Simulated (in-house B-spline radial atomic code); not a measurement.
Successive ionisation energies of neptunium; each step leads to the configuration of the next row (after the last: bare). NIST's values go from ground level to ground level; the uncertainty of those that are theory runs from under 0.1 % in few-electron ions to several per cent in heavy many-electron ones. Computed with an all-electron radial atomic-structure program (B-spline basis): non-relativistic Hartree-Fock, average of the configuration, point nuclei.

This level leaves out relativity, spin-orbit splitting included, which matters for heavy ions.

```json
{"ion": "Np77+", "configuration": "[Ne] 3s2 3p4", "ionisation energy (eV)": "10025.2", "tabulated value (eV)": "10300", "tabulated kind": "tabulated theory", "computed minus tabulated (eV)": "-275", "highest orbital": "3p", "largest mean radius (bohr)": "0.15724"}
{"ion": "Np78+", "configuration": "[Ne] 3s2 3p3", "ionisation energy (eV)": "10182.8", "tabulated value (eV)": "10470", "tabulated kind": "tabulated theory", "computed minus tabulated (eV)": "-287", "highest orbital": "3p", "largest mean radius (bohr)": "0.1568"}
{"ion": "Np79+", "configuration": "[Ne] 3s2 3p2", "ionisation energy (eV)": "10341.4", "tabulated value (eV)": "11730", "tabulated kind": "tabulated theory", "computed minus tabulated (eV)": "-1389", "highest orbital": "3p", "largest mean radius (bohr)": "0.15635"}
{"ion": "Np80+", "configuration": "[Ne] 3s2 3p1", "ionisation energy (eV)": "10500.7", "tabulated value (eV)": "11930", "tabulated kind": "tabulated theory", "computed minus tabulated (eV)": "-1429", "highest orbital": "3p", "largest mean radius (bohr)": "0.15591"}
{"ion": "Np81+", "configuration": "[Ne] 3s2", "ionisation energy (eV)": "10802.5", "tabulated value (eV)": "12320", "tabulated kind": "tabulated theory", "computed minus tabulated (eV)": "-1518", "highest orbital": "3s", "largest mean radius (bohr)": "0.15548"}
{"ion": "Np82+", "configuration": "[Ne] 3s1", "ionisation energy (eV)": "10959.5", "tabulated value (eV)": "12500", "tabulated kind": "tabulated theory", "computed minus tabulated (eV)": "-1540", "highest orbital": "3s", "largest mean radius (bohr)": "0.15499"}
{"ion": "Np83+", "configuration": "[He] 2s2 2p6", "ionisation energy (eV)": "25395.8", "tabulated value (eV)": "25870", "tabulated kind": "tabulated theory", "computed minus tabulated (eV)": "-474", "highest orbital": "2p", "largest mean radius (bohr)": "0.066881"}
{"ion": "Np84+", "configuration": "[He] 2s2 2p5", "ionisation energy (eV)": "25813.4", "tabulated value (eV)": "26300", "tabulated kind": "tabulated theory", "computed minus tabulated (eV)": "-487", "highest orbital": "2p", "largest mean radius (bohr)": "0.066662"}
{"ion": "Np85+", "configuration": "[He] 2s2 2p4", "ionisation energy (eV)": "26233.7", "tabulated value (eV)": "26770", "tabulated kind": "tabulated theory", "computed minus tabulated (eV)": "-536", "highest orbital": "2p", "largest mean radius (bohr)": "0.066444"}
{"ion": "Np86+", "configuration": "[He] 2s2 2p3", "ionisation energy (eV)": "26656.9", "tabulated value (eV)": "27210", "tabulated kind": "tabulated theory", "computed minus tabulated (eV)": "-553", "highest orbital": "2p", "largest mean radius (bohr)": "0.066228"}
{"ion": "Np87+", "configuration": "[He] 2s2 2p2", "ionisation energy (eV)": "27082.8", "tabulated value (eV)": "31910", "tabulated kind": "tabulated theory", "computed minus tabulated (eV)": "-4827", "highest orbital": "2p", "largest mean radius (bohr)": "0.066013"}
{"ion": "Np88+", "configuration": "[He] 2s2 2p1", "ionisation energy (eV)": "27511.5", "tabulated value (eV)": "32500", "tabulated kind": "tabulated theory", "computed minus tabulated (eV)": "-4988", "highest orbital": "2p", "largest mean radius (bohr)": "0.065799"}
{"ion": "Np89+", "configuration": "[He] 2s2", "ionisation energy (eV)": "28043.9", "tabulated value (eV)": "33300", "tabulated kind": "tabulated theory", "computed minus tabulated (eV)": "-5256", "highest orbital": "2s", "largest mean radius (bohr)": "0.065586"}
{"ion": "Np90+", "configuration": "[He] 2s1", "ionisation energy (eV)": "28418.8", "tabulated value (eV)": "33722.2", "tabulated kind": "tabulated theory", "computed minus tabulated (eV)": "-5303", "highest orbital": "2s", "largest mean radius (bohr)": "0.06539"}
{"ion": "Np91+", "configuration": "1s2", "ionisation energy (eV)": "116097.0", "tabulated value (eV)": "132911", "tabulated kind": "tabulated theory", "computed minus tabulated (eV)": "-16814", "highest orbital": "1s", "largest mean radius (bohr)": "0.016194"}
{"ion": "Np92+", "configuration": "1s1", "ionisation energy (eV)": "117675.6", "tabulated value (eV)": "135202", "tabulated kind": "tabulated theory", "computed minus tabulated (eV)": "-17526", "highest orbital": "1s", "largest mean radius (bohr)": "0.016129"}
```

Problem. Where is the largest jump?

Solution. From Np90+ to Np91+, by a factor of 4.09 (28419 to 116100 eV); the highest orbital goes from 2s to 1s.

Run times: 16 timed runs behind this took 0.01 to 0.05 s of wall time each (median 0.03 s), on one thread (processor not recorded).
